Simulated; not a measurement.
The numbers below are computed, except where a source is named.
Neutral copernicium, 112 electrons, occupied as [Hg] 5f14 6p5.75 6d10 7s2 6f0.25 (fractional occupations, a model configuration). Code: a radial shooting solver on a logarithmic mesh with Libxc functionals. Model: Dirac Kohn-Sham, LDA (Slater exchange, Perdew-Wang correlation), spin-unpolarised, spherical densities, point nucleus; open shells fill j = l - 1/2 first.

Normalised radial functions P(r) = r R(r) (large component), r in bohr:

```
   r/bohr * 5f5/2, o 5f7/2 (the largest magnitude, 1.3, reaches the edge; | marks zero, & curves that meet)
 0.001462                             &
 0.002163                             &
 0.003227                             &
 0.004776                             &
 0.007124                             &
  0.01054                             &
   0.0156                             &
  0.02328                             &
  0.03445                             |&
  0.05099                             | &
  0.07606                             |     &
   0.1126                             |           &
   0.1666                             |               &
   0.2485                             |       *o
   0.3678                 * o         |
   0.5487  *o                         |
    0.812      &                      |
    1.202                  o*         |
    1.793                          o* |
    2.653                             &
    3.927                             &
    5.858                             &
    8.669                             &
    12.83                             &
    19.14                             &
    28.33                             &
    42.26                             &
    62.54                             &
    92.55                             &
```

5f5/2: eigenvalue -78.075 eV, 1 radial node at r = 0.299 bohr, <r> = 0.703 bohr, 90 % of the charge inside 1.06 bohr. 5f7/2: eigenvalue -71.749 eV, 1 radial node at r = 0.305 bohr, <r> = 0.720 bohr, 90 % of the charge inside 1.09 bohr.

The calculation behind this needed 0.45 s of wall time on one thread (processor not recorded).
